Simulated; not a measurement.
The numbers below are computed, except where a source is named.
These are the eigenvalues of the occupied orbitals of an atom or ion with whole-number occupations (eV). Code: a radial shooting solver on a logarithmic mesh with Libxc functionals. Model: Dirac Kohn-Sham, PBE, spin-unpolarised, spherical densities, point nucleus.

orbital  eigenvalue
1s1/2     -118939.1
2s1/2     -22303.88
2p1/2     -21507.37
2p3/2     -17465.22
3s1/2     -5650.628
3p1/2     -5290.041
3p3/2     -4355.937
3d3/2     -3790.234
3d5/2     -3601.998
4s1/2     -1449.989
4p1/2     -1287.270
4p3/2     -1042.408
4d3/2     -784.8756
4d5/2     -740.0264
4f5/2     -401.4492
4f7/2     -389.6519
5s1/2     -324.4147
5p1/2     -260.8332
5p3/2     -202.1271
5d3/2     -109.3411
5d5/2     -100.6086
6s1/2      -49.6834
6p1/2      -31.2246
6p3/2      -21.6405
5f5/2       -4.6894
7s1/2       -4.3130
5f7/2       -3.7260
6d3/2       -2.5902
6d5/2       -2.0750

Which element is it, and in what charge state? The configuration may be excited. Open shells, if any, are shared by 2j + 1.

Answer. Z = 93, neptunium, charge 0: Np in [Rn] 5f4 6d1 7s2. The list shows which subshells hold electrons but not how many an open one holds; the 1s level, -4370.9 hartree, gives Z - s = 93.5 by -(Z - s)^2/2, which with screening and relativity narrows Z to a few neighbours, and the depths of the outer levels then fix element, charge and occupations together.

The calculation behind this needed 0.23 s of wall time on one thread (processor not recorded).
